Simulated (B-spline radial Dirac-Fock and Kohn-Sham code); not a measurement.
# Ionisation of each subshell: Rn¹⁶⁺

System: Rn¹⁶⁺, configuration [Xe] 4f14 5d2; nuclear rms radius 5.6915 fm (A = 222).

Input of the calculation (task.json; shells as n, l, electrons):

```json
{"items": [{
  "Z": 86,
  "q": 16,
  "cfg": [[1, 0, 2], [2, 0, 2], [2, 1, 6], [3, 0, 2], [3, 1, 6], [3, 2, 10], [4, 0, 2], [4, 1, 6], [4, 2, 10], [4, 3, 14], [5, 0, 2], [5, 1, 6], [5, 2, 2]],
  "A": 222,
  "rrms": 5.6915,
  "do": ["binding"]
}]}
```

Launch: `python xray_run.py task.json out`

Method: multi-electron Dirac-Fock with separately optimised hole states, Breit and Lamb-shift corrections added in first order. Computed with an atomic code on a B-spline grid. Correlation energy is missing from these numbers. Energies are counted from the vacuum level.

All terms are in eV, carry their sign (relaxation lowers the binding energy) and add up to the binding energy; ⟨r⟩ is the mean radius of the orbital in the initial state.

```
subshell  −ε (Koopmans)  relaxation    Breit      QED  binding energy  ⟨r⟩ (bohr)
       K        99409.1      -89.96  -380.23  -201.78         98737.1       0.015
      L1        18527.4      -50.66   -45.59   -31.99         18399.2       0.062
      L2        17807.6      -55.94   -75.28    -1.54         17674.8       0.051
      L3        15052.8      -51.11   -42.25    -3.85         14955.5       0.060
      M1         4862.9      -25.36    -8.80    -7.52          4821.3       0.162
      M2         4538.6      -26.72   -14.91    -0.57          4496.4       0.153
      M3         3907.6      -24.12    -7.78    -1.01          3874.7       0.170
      M4         3386.9      -27.43    -6.60     0.55          3353.5       0.148
      M5         3255.9      -26.55    -4.32     0.21          3225.3       0.153
      N1         1441.3       -7.83    -2.00    -1.94          1429.6       0.356
      N2         1297.1       -7.90    -3.43    -0.10          1285.7       0.356
      N3         1135.9       -6.61    -1.58    -0.22          1127.5       0.389
      N4          901.9       -6.80    -1.10     0.16           894.1       0.390
      N5          871.5       -6.41    -0.57     0.08           864.6       0.400
      N6          566.0       -6.83    -0.01     0.13           559.3       0.397
      N7          558.7       -6.62     0.21     0.10           552.4       0.402
      O1          523.6       -1.00    -0.49    -0.48           521.6       0.744
      O2          464.1       -0.97    -0.79    -0.02           462.3       0.772
      O3          425.1       -0.76    -0.35    -0.04           424.0       0.833
    O4,5          338.6       -0.55    -0.13     0.03           338.0       0.928
```

For the deepest level, K (1s), the Breit terms make up -0.385 % of the binding energy, QED -0.204 % and orbital relaxation -0.091 %.

Going to the tabulated ground configuration of the next ion removes an electron from O4,5 (5d), computed at 338.0 eV. NIST lists 342 ± 3 eV as the ionisation energy of this species (theoretical), +4.02 eV from the computed value. Where a p, d or f shell is open in either ion the computed value averages over both j values and all terms, while the table refers to the lowest levels; that difference holds spin-orbit splitting (largest in heavy or highly charged ions), term energies where several electrons share open shells, and correlation, and it can reach 10 % or more.
